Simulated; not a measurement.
Values are calculated unless marked as measured or tabulated.
B2+, configuration [He] 2s0.5 3s0.5 (fractional occupations, a model configuration). Code: a radial shooting solver on a logarithmic mesh with Libxc functionals. Model: Dirac Kohn-Sham, B86b exchange with PBE correlation, spin-unpolarised, spherical densities, finite nucleus; Fermi nuclear charge, rms radius 2.406 fm.

Normalised radial functions P(r) = r R(r) (large component), r in bohr:

r	3s1/2
0.02504	0.0592
0.03505	0.0787
0.04943	0.1029
0.06973	0.1303
0.09758	0.1565
0.1376	0.1756
0.1926	0.1746
0.2717	0.1373
0.3832	0.0484
0.5363	-0.0884
0.7564	-0.2440
1.059	-0.3270
1.493	-0.2279
2.106	0.0946
2.947	0.4566
4.157	0.5683
5.864	0.3256
8.206	0.0862
11.58	0.0079

3s1/2: eigenvalue -12.413 eV, 2 radial nodes at r = 0.437, 1.93 bohr, <r> = 4.06 bohr, 90 % of the charge inside 5.85 bohr.

The calculation behind this took 0.05 s of wall time on one thread (processor not recorded).
